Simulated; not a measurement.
Reactions of CH$_{4}$F$_{3}$NTi (`C[NH][Ti]([F])([F])[F]`).

Isolated molecules relaxed with PBE0-D4/def2-TZVP; ΔE leaves out vibrations. CCSD(T)/CBS adds triple-zeta CCSD(T) − MP2 to the extrapolated MP2 energy (def2 sets, frozen cores). This one scheme is used for every species. Functionals use def2-TZVPP. Triplets are unrestricted, without spin–orbit coupling. def2 core potentials past Kr. For I, Se, Ti outer-core shells are correlated without core-valence functions, which leaves a few kJ/mol of doubt a bond. Scalar relativity is left out up to krypton. Each species was taken in one conformer, which may not be the lowest.

| reaction | CCSD(T)/CBS(def2) (kJ/mol) |
| --- | --- |
| `C[NH][Ti]([F])([F])[F]` + H₂Se → `[F][Ti]([F])([F])[SeH]` + CH₃NH₂ | -6 |
| `C[NH][Ti]([F])([F])[F]` + `CC(C)I` → `[F][Ti]([F])([F])[I]` + `CNC(C)C` | -19 |
| `C[NH][Ti]([F])([F])[F]` + `FC(F)(F)COBCl` → `FC(F)(F)C[O][Ti]([F])([F])[F]` + `CNBCl` | ? |
| `C[NH][Ti]([F])([F])[F]` + HCl → `[F][Ti]([F])([F])[Cl]` + CH₃NH₂ | -53 |
| `C[NH][Ti]([F])([F])[F]` + `[F][Al]([F])[SeH]` → `C[Se][Al]([F])[F]` + `[NH2][Ti]([F])([F])[F]` | ? |
| `C[NH][Ti]([F])([F])[F]` → `[CH2]` (triplet) + `[NH2][Ti]([F])([F])[F]` | 408 |
| `C[NH][Ti]([F])([F])[F]` + H–F → `[F][Ti]([F])([F])[F]` + CH₃NH₂ | -69 |
| `C[NH][Ti]([F])([F])[F]` + `C#CB(C)C` → `C#[C][Ti]([F])([F])[F]` + `CNB(C)C` | -18 |
| `C[NH][Ti]([F])([F])[F]` + CH₃NH₂ → `C[NH][Ti]([F])([F])[NH]C` + H–F | ? |
| `C[NH][Ti]([F])([F])[F]` + H₂S → `[F][Ti]([F])([F])[SH]` + CH₃NH₂ | 2 |

Question: Fill in the missing values. (Estimate.)

Answer: the program gave: `C[NH][Ti]([F])([F])[F]` + `FC(F)(F)COBCl` → `FC(F)(F)C[O][Ti]([F])([F])[F]` + `CNBCl`: -58.3 kJ/mol; `C[NH][Ti]([F])([F])[F]` + `[F][Al]([F])[SeH]` → `C[Se][Al]([F])[F]` + `[NH2][Ti]([F])([F])[F]`: -16.3 kJ/mol; `C[NH][Ti]([F])([F])[F]` + CH₃NH₂ → `C[NH][Ti]([F])([F])[NH]C` + H–F: +82.9 kJ/mol.

Largest T1 diagnostic: 0.025, for `[F][Ti]([F])([F])[SH]`.

Wall-clock times of runs on species here (2 to 16 atoms): PBE0-D4/def2-TZVPP single point (24 runs), 0.15 to 17 s each on 2 to 4 threads, plus one NVIDIA H100 GPU for 3 of the runs; CCSD(T)/def2-TZVPP single point (24 runs), 0.25 s to 15 min each on 2 to 4 threads, plus one NVIDIA H100 GPU for 3 of the runs. They ran on various AMD EPYC, Arm Neoverse and Intel Xeon processors (where recorded). Some hosts and some GPUs were shared, and the program was a development build.
